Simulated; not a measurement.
`C[AsH]C[SiH3]` + `CB(C)O` → `CB(C)O[SiH3]` + `C[AsH]C` at 400 K and 1 bar (ligand exchange at the Si–C bond).

Computed with an electronic-structure code on PBE0-D4/def2-TZVP structures; ΔE is electronic, products minus reactants. CCSD(T)/CBS is the MP2 limit (def2-TZVPP, def2-QZVPP) plus CCSD(T) − MP2 in def2-TZVPP, frozen cores. For As outer-core shells are correlated without core-valence functions, which leaves a few kJ/mol of doubt a bond. Scalar relativity is left out up to krypton. Each species was taken in one conformer, which may not be the lowest.

```csv
species,CCSD(T)/CBS energy (Eh),H − E (kJ/mol),S (J/(mol·K))
`C[AsH]C[SiH3]`,-2605.60300,291.2,408.3
`CB(C)O`,-180.36349,271.1,347.3
`CB(C)O[SiH3]`,-470.67451,320.5,421.6
`C[AsH]C`,-2315.32263,241.5,336.7
```

H − E and S are ideal-gas, rigid-rotor, harmonic terms from PBE0-D4/def2-TZVP, for one conformer and one mirror image of each species. 1 Eh = 2625.50 kJ/mol, R = 8.31446 J/(mol·K).

Q: By hand: ΔE, ΔH, ΔS and ΔG.

A: ΔE = (-470.67451) + (-2315.32263) − (-2605.60300) − (-180.36349) = -0.03065 Eh = -80.5 kJ/mol. Δ(H − E) = 320.5 + 241.5 − 291.2 − 271.1 = -0.3, so ΔH = -80.8 kJ/mol. ΔS = 421.6 + 336.7 − 408.3 − 347.3 = 2.7 J/(mol·K). ΔG = -80.8 − 400 × (2.7)/1000 = -81.9 kJ/mol.

Q: By hand: the equilibrium constant, and the temperature at which ΔG would vanish if ΔH and ΔS stayed fixed.

A: log₁₀ K = −ΔG/(RT ln 10) = 10.7. ΔH and −TΔS have one sign here, so there is no such temperature. One of them is within its doubt of zero, so this could turn.

The number of gas molecules stays the same, so ΔS is small and ΔH decides. A doubt of 5 kJ/mol in ΔE shifts log₁₀ K by 0.7 here. Other conformers and mirror images would add mixing entropy, several J/(mol·K) or more a flexible species. Modes under 60 cm⁻¹, often nearly free rotors, make the harmonic entropy too high. These are equilibria of isolated gas molecules and say nothing of rates. Largest T1 diagnostic: 0.011 (customary marks: 0.02 for closed shells, 0.045 for open ones).

Wall-clock times of runs on species here (10 to 14 atoms): PBE0-D4/def2-TZVPP single point (4 runs), 3.4 to 6 s each; MP2/def2-QZVPP single point (4 runs), 28 to 50 s each; PBE0-D4/def2-TZVP relaxation (4 runs), 24 s to 5 min each; CCSD(T)/def2-TZVPP single point (4 runs), 80 s to 7.3 min each; PBE0-D4/def2-TZVP vibrational analysis (4 runs), 2.9 to 5.7 min each. They ran on 2 to 4 threads of virtual AMD Turin (where recorded). Some hosts were shared with other jobs. The program was a development build.
